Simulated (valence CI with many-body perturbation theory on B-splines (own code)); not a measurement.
Og CXIV: electric-dipole lines

Level of theory: relativistic CI+MBPT: three valence electrons over a frozen Dirac-Fock core [He], a basis of 11 s, 11 p, 10 d, 8 f, 5 g, 2 h functions for each j, with the one-electron correlation potential Σ1, the two-electron term Σ2, the three-electron term Σ3, Breit, model QED; selected CI, second order for the rest, scaled by the run's own slope (own B-spline code, finite nucleus).

The last digits are not significant, and no measured levels were compared; by estimate large intervals hold to a few tenths of a per cent, small ones and those within an open d or f shell to about a per cent. The start configuration was taken from a lighter ion of the sequence.

Lines 1 to 50 of 595 in falling wavelength, among levels below 58070 eV, chosen from the strongest by gf and those to the six lowest levels. Wavelengths and rates use the calculated energies. Electric multipoles are in the length gauge, E1 and E2 with the static RPA response of the core. Weak lines are less certain than strong ones. Lines between different terms over intervals too small for the method are left out, as are lines whose strength nearly cancels. The highest levels of a list are the least certain.

Levels are named by their leading jj configuration (3d3/2^4 stands for four electrons in 3d with j = 3/2), which in mixed levels can hold well under half, so a name can repeat and another be missing. Letters in brackets count levels of one name in rising energy.

| λ vac (Å) | Upper | Lower | A (s⁻¹) | S (a.u.) with core polarisation | S without |
| --- | --- | --- | --- | --- | --- |
| 418.7 | (2s 2p1/2 6g9/2) J=9/2 [b] | (2s 2p1/2 6f7/2) J=7/2 [b] | 1.41e+09 | 5.12e-01 | 5.12e-01 |
| 418.4 | (2p1/2^2 6g9/2) J=9/2 | (2p1/2^2 6f7/2) J=7/2 | 1.50e+09 | 5.44e-01 | 5.44e-01 |
| 413.1 | (2s 2p1/2 6g9/2) J=11/2 | (2s 2p1/2 6f7/2) J=9/2 | 1.56e+09 | 6.52e-01 | 6.52e-01 |
| 412.1 | (2s^2 6g9/2) J=9/2 | (2s^2 6f7/2) J=7/2 | 1.57e+09 | 5.43e-01 | 5.43e-01 |
| 412.0 | (2s 2p1/2 6g9/2) J=9/2 [a] | (2s 2p1/2 6f7/2) J=7/2 [a] | 1.54e+09 | 5.33e-01 | 5.33e-01 |
| 243.2 | (2p1/2^2 6g7/2) J=7/2 | (2p1/2^2 6f5/2) J=5/2 | 7.36e+09 | 4.18e-01 | 4.18e-01 |
| 238.4 | (2s 2p1/2 6f7/2) J=7/2 [b] | (2s 2p1/2 6d5/2) J=5/2 [b] | 8.96e+09 | 4.79e-01 | 4.79e-01 |
| 237.2 | (2s 2p1/2 6g7/2) J=5/2 | (2s 2p1/2 6f5/2) J=3/2 | 6.74e+09 | 2.66e-01 | 2.66e-01 |
| 236.6 | (2p1/2^2 6f7/2) J=7/2 | (2p1/2^2 6d5/2) J=5/2 | 1.07e+10 | 5.60e-01 | 5.60e-01 |
| 232.3 | (2s 2p1/2 6g7/2) J=7/2 [a] | (2s 2p1/2 6f5/2) J=5/2 [a] | 8.14e+09 | 4.03e-01 | 4.03e-01 |
| 232.0 | (2s 2p1/2 6g7/2) J=7/2 [b] | (2s 2p1/2 6f5/2) J=5/2 [b] | 7.40e+09 | 3.65e-01 | 3.65e-01 |
| 231.8 | (2s 2p1/2 6f7/2) J=7/2 [a] | (2s 2p1/2 6d5/2) J=5/2 [a] | 1.05e+10 | 5.18e-01 | 5.18e-01 |
| 231.0 | (2s 2p1/2 6f7/2) J=9/2 | (2s 2p1/2 6d5/2) J=7/2 | 1.15e+10 | 6.99e-01 | 6.99e-01 |
| 230.6 | (2s 2p1/2 6f7/2) J=5/2 | (2s 2p1/2 6d5/2) J=3/2 | 7.44e+09 | 2.70e-01 | 2.70e-01 |
| 229.1 | (2s^2 6f7/2) J=7/2 | (2s^2 6d5/2) J=5/2 | 1.16e+10 | 5.50e-01 | 5.50e-01 |
| 227.8 | (2s^2 6g7/2) J=7/2 | (2s^2 6f5/2) J=5/2 | 8.64e+09 | 4.04e-01 | 4.04e-01 |
| 211.7 | (2s 2p1/2 6g7/2) J=9/2 | (2s 2p1/2 6f5/2) J=7/2 | 8.99e+09 | 4.21e-01 | 4.21e-01 |
| 140.7 | (2s^2 5g7/2) J=7/2 | (2s^2 5f5/2) J=5/2 | 1.18e+10 | 1.30e-01 | 1.30e-01 |
| 139.6 | (2s 2p1/2 5g7/2) J=9/2 | (2s 2p1/2 5f5/2) J=7/2 | 1.21e+10 | 1.63e-01 | 1.63e-01 |
| 136.4 | (2p1/2^2 5f7/2) J=7/2 | (2p1/2^2 5d5/2) J=5/2 | 2.29e+10 | 2.30e-01 | 2.30e-01 |
| 134.4 | (2s 2p1/2 5f7/2) J=7/2 [b] | (2s 2p1/2 5d5/2) J=5/2 [b] | 2.20e+10 | 2.11e-01 | 2.11e-01 |
| 134.4 | (2s 2p1/2 5f7/2) J=5/2 | (2s 2p1/2 5d5/2) J=3/2 | 2.13e+10 | 1.53e-01 | 1.53e-01 |
| 133.9 | (2s 2p1/2 5f7/2) J=7/2 [a] | (2s 2p1/2 5d5/2) J=5/2 [a] | 2.42e+10 | 2.30e-01 | 2.30e-01 |
| 133.6 | (2s 2p1/2 5f7/2) J=9/2 | (2s 2p1/2 5d5/2) J=7/2 | 2.44e+10 | 2.88e-01 | 2.88e-01 |
| 131.7 | (2s^2 5f7/2) J=7/2 | (2s^2 5d5/2) J=5/2 | 2.53e+10 | 2.29e-01 | 2.29e-01 |
| 114.4 | (2s 2p1/2 6f5/2) J=7/2 | (2s 2p1/2 6d3/2) J=5/2 | 6.99e+10 | 4.13e-01 | 4.13e-01 |
| 110.9 | (2s 2p1/2 6f5/2) J=5/2 [b] | (2s 2p1/2 6d3/2) J=3/2 [b] | 7.55e+10 | 3.05e-01 | 3.05e-01 |
| 110.7 | (2s 2p1/2 6f5/2) J=3/2 | (2s 2p1/2 6d3/2) J=1/2 | 6.90e+10 | 1.85e-01 | 1.85e-01 |
| 110.5 | (2s^2 6f5/2) J=5/2 | (2s^2 6d3/2) J=3/2 | 9.33e+10 | 3.73e-01 | 3.73e-01 |
| 109.9 | (2s 2p1/2 6f5/2) J=5/2 [a] | (2s 2p1/2 6d3/2) J=3/2 [a] | 9.42e+10 | 3.70e-01 | 3.70e-01 |
| 108.4 | (2p1/2^2 6f5/2) J=5/2 | (2p1/2^2 6d3/2) J=3/2 | 1.03e+11 | 3.88e-01 | 3.88e-01 |
| 104.3 | (2p1/2^2 6d5/2) J=5/2 | (2p1/2^2 6p3/2) J=3/2 | 1.35e+11 | 4.52e-01 | 4.52e-01 |
| 104.0 | (2s 2p1/2 6d5/2) J=5/2 [a] | (2s 2p1/2 6p3/2) J=3/2 [a] | 1.19e+11 | 3.97e-01 | 3.97e-01 |
| 103.6 | (2s 2p1/2 6d5/2) J=7/2 | (2s 2p1/2 6p3/2) J=5/2 | 1.37e+11 | 6.01e-01 | 6.01e-01 |
| 102.8 | (2s 2p1/2 6d5/2) J=3/2 | (2s 2p1/2 6p3/2) J=1/2 | 1.01e+11 | 2.16e-01 | 2.16e-01 |
| 102.4 | (2s^2 6d5/2) J=5/2 | (2s^2 6p3/2) J=3/2 | 1.39e+11 | 4.42e-01 | 4.42e-01 |
| 102.3 | (2s 2p1/2 6d5/2) J=5/2 [b] | (2s 2p1/2 6p3/2) J=3/2 [b] | 1.13e+11 | 3.57e-01 | 3.57e-01 |
| 84.87 | (2p1/2 2p3/2 3d3/2) J=7/2 | (2s 2p1/2 6d3/2) J=5/2 | 4.07e+10 | 9.83e-02 | 9.83e-02 |
| 68.36 | (2s 2p1/2 4f7/2) J=9/2 | (2s 2p1/2 4d5/2) J=7/2 | 5.06e+10 | 7.97e-02 | 7.97e-02 |
| 68.15 | (2s^2 4f7/2) J=7/2 | (2s^2 4d5/2) J=5/2 | 5.18e+10 | 6.47e-02 | 6.47e-02 |
| 62.78 | (2s 2p1/2 5f5/2) J=3/2 | (2s 2p1/2 5d3/2) J=1/2 | 1.62e+11 | 7.94e-02 | 7.94e-02 |
| 62.68 | (2s 2p1/2 5f5/2) J=5/2 [b] | (2s 2p1/2 5d3/2) J=3/2 [b] | 1.80e+11 | 1.31e-01 | 1.31e-01 |
| 62.55 | (2p1/2^2 5f5/2) J=5/2 | (2p1/2^2 5d3/2) J=3/2 | 2.20e+11 | 1.59e-01 | 1.59e-01 |
| 62.18 | (2s 2p1/2 5f5/2) J=5/2 [a] | (2s 2p1/2 5d3/2) J=3/2 [a] | 2.20e+11 | 1.57e-01 | 1.57e-01 |
| 62.11 | (2s 2p1/2 5f5/2) J=7/2 | (2s 2p1/2 5d3/2) J=5/2 | 2.22e+11 | 2.10e-01 | 2.10e-01 |
| 62.09 | (2s^2 5f5/2) J=5/2 | (2s^2 5d3/2) J=3/2 | 2.25e+11 | 1.60e-01 | 1.60e-01 |
| 60.36 | (2p1/2^2 5d5/2) J=5/2 | (2p1/2^2 5p3/2) J=3/2 | 3.15e+11 | 2.05e-01 | 2.05e-01 |
| 59.92 | (2s 2p1/2 5d5/2) J=7/2 | (2s 2p1/2 5p3/2) J=5/2 | 3.17e+11 | 2.69e-01 | 2.69e-01 |
| 59.80 | (2s 2p1/2 5d5/2) J=5/2 [a] | (2s 2p1/2 5p3/2) J=3/2 [a] | 3.22e+11 | 2.04e-01 | 2.04e-01 |
| 59.76 | (2s 2p1/2 5d5/2) J=5/2 [b] | (2s 2p1/2 5p3/2) J=3/2 [b] | 2.73e+11 | 1.72e-01 | 1.72e-01 |

Timing: the calculation behind this needed 2 min on one thread of Arm Neoverse V1. The host was shared, so the time is rough.
